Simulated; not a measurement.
Task: The mean radii <r> (bohr) of the occupied orbitals of an atom or ion are listed with their occupations. Calculated with a radial shooting solver on a logarithmic mesh with Libxc functionals: Dirac Kohn-Sham, LB94 model potential, spin-unpolarised, spherical densities, finite nucleus; Fermi nuclear charge, rms radius of each element as measured or else 0.836 A^(1/3) + 0.57 fm.

| orbital | occ. | <r> |
|---|---|---|
| 1s1/2 | 2 | 0.01552 |
| 2s1/2 | 2 | 0.06401 |
| 2p1/2 | 2 | 0.05233 |
| 2p3/2 | 4 | 0.06124 |
| 3s1/2 | 2 | 0.1576 |
| 3p1/2 | 2 | 0.1472 |
| 3p3/2 | 3 | 0.1610 |

Name the element and its charge. Open shells, if any, fill j = l - 1/2 first.

Result: Z = 84, polonium, charge +67: Po67+ in [Ne] 3s2 3p5. The 1s radius gives Z: for a bare nucleus <r> = (2 gamma + 1)/(2Z) with gamma = sqrt(1 - (Z/c)^2), 0.01536 bohr for Z = 84, and screening makes it slightly larger (0.01552 here). The occupations add up to 17, and the charge is Z minus that.

The calculation behind this took 0.04 s of wall time on one thread (processor not recorded).
